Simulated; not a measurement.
# Abstraction of H: GaH(SH)2 + C2H5Te → Ga(SH)2 + C2H6Te

Species: GaH(SH)2, singlet; C2H5Te `CC[Te]`, doublet; Ga(SH)2, doublet; C2H6Te `CC[TeH]`, singlet. A radical takes H: the energy is the difference in strength between the Ga–H bond broken and the Te–H bond made.

Shapes, held fixed at every level: PBE0-D4/def2-TZVP. Flexible molecules stand in one conformer, not always the lowest. Programs: an electronic-structure code. Electronic energies: no zero-point or thermal term.

| level | kind | ΔE (kJ/mol) | less CCSD(T)/def2-TZVPP | core time (sum over the molecules) |
| --- | --- | --- | --- | --- |
| PBE-D4/def2-TZVPP | GGA | +24.9 | -18.6 | 66 s |
| r2SCAN-D4/def2-TZVPP | meta-GGA | +34.7 | -8.8 | 2.6 min |
| B3LYP-D4/def2-TZVPP | global hybrid | +33.4 | -10.1 | 1.7 min |
| PBE0-D4/def2-TZVPP | global hybrid | +34.4 | -9.1 | 61 s |
| wB97M-V/def2-TZVPP | range-separated hybrid | +44.8 | +1.3 | 3.9 min |
| wB97X-V/def2-TZVPP | range-separated hybrid | +47.9 | +4.4 | 2.8 min |
| CCSD(T)/def2-TZVPP | coupled cluster or CI | +43.5 | 0.0 | 19 min |

The highest level, CCSD(T)/def2-TZVPP, gives ΔE = +43.5 kJ/mol; the levels span +24.9 to +47.9. The column of differences is taken from that level and isn't an error. No measured value is set beside it here. Open shells run unrestricted. For atoms past krypton def2 sets carry core potentials with scalar relativity. Relativity is left out for Ga. Outer-core shells of Ga, Te are correlated, in sets that cover them unevenly. Core time is wall time times threads, on shared x86 and Arm servers, and rough.

Time and hardware: 31 timed runs behind this (inputs of 5 to 9 atoms) took 2.7 s to 3.6 min of wall time each (median 9.5 s), on 2 to 4 threads of AMD EPYC 7R13 (where recorded), plus one NVIDIA H100 GPU for 2 of the runs. Some hosts and some GPUs were shared with other jobs. The program was a development build.
